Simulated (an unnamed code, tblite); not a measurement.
Forces on Ge5C at its PBE-D4/def2-SVP geometry. The state is a singlet with charge 0.

The xTB rows come from tblite. The restricted singlet is unstable towards broken spin symmetry in Hartree–Fock (as tested in another run); at PBE-D4/def2-TZVP this wasn't settled. Another isomer (singlet) lies 1.92 eV lower at PBE0-D4/def2-TZVP; other spin states weren't run for this one.

GFN1-xTB (tblite), largest force 1.75 eV/Å:

```xyz
6
positions Å, forces eV/Å
Ge   -1.566    0.889   -1.915    0.150   -0.597    1.467
Ge    2.570   -0.506    1.369   -1.539   -0.011   -0.825
Ge    1.189   -1.179   -0.585   -0.094    0.882    0.810
Ge   -2.092    0.452    0.528    1.413    0.113   -0.801
Ge    0.311    0.346    1.309   -0.185   -0.387   -0.696
C    -0.412   -0.002   -0.706    0.255   -0.001    0.045
```

GFN2-xTB (tblite), largest force 0.95 eV/Å:

```
Ge 0.266 -0.352 0.805
Ge -0.615 -0.044 -0.449
Ge -0.016 0.209 0.424
Ge 0.657 -0.182 -0.661
Ge 0.089 -0.027 -0.182
C -0.381 0.396 0.062
```

PBE-D4/def2-TZVP (unnamed code), largest force 0.12 eV/Å:

```
Ge 0.020 -0.029 0.101
Ge -0.036 0.006 -0.023
Ge -0.045 0.059 0.078
Ge 0.095 -0.008 -0.060
Ge -0.024 -0.050 -0.105
C -0.010 0.022 0.010
```

Wall-clock times with 6 atoms in the input: PBE-D4/def2-TZVP single point in the unnamed code, 2.9 s on 4 threads, on Intel Xeon 6975P-C. The times give a sense of scale. The hosts were shared, so the times are rough. The unnamed code was a development build.
